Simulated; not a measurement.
A made-up structure of C$_{2}$H$_{3}$BO, singlet:

C1  (-0.168, 0.142, 2.229)
C2  (-0.014, 0.107, 0.887)
B3  (0.244, 0.128, -0.799)
O4  (-0.578, -0.791, -1.676)
H5  (-0.312, 0.164, 3.413)
H6  (1.163, 0.948, -1.335)
H7  (-0.335, -0.698, -2.719)
(Å)

It is relaxed with PBE-D4/def2-SVP and then PBE0-D4/def2-TZVP. Atoms count as bonded within 1.22 times the sum of their covalent radii (H–H: 0.88 Å). The end point is not checked to be a true minimum.

Does its bonding change? (A judgement: the text doesn't fix the answer.)

Computed: No: no bond forms or breaks.

Where it ends: The first stage lowers the energy by 1.88 eV in 6 steps. It ends as C₂H₃BO ([CH][C][BH][OH]):
```
atom    x (Å)    y (Å)    z (Å)
  C1  -0.1497   0.1268   1.9900
  C2  -0.0131   0.0956   0.7922
  B3   0.2180   0.1142  -0.7137
  O4  -0.5162  -0.7068  -1.4966
  H5  -0.2786   0.1463   3.0477
  H6   1.0387   0.8469  -1.1915
  H7  -0.2991  -0.6231  -2.4281
```

Labels in which every atom is bracketed show which atoms are joined, not bond orders.

For scale, one of the runs: PBE0-D4/def2-TZVP relaxation, 142 basis functions, launched by `dft run in.yaml --threads 2 --pin off --events-out ev --progress --plain --max-ram 4352MiB`. Hardware: 2 CPU threads of an Arm Neoverse V1, shared host. Wall time about 15 s.
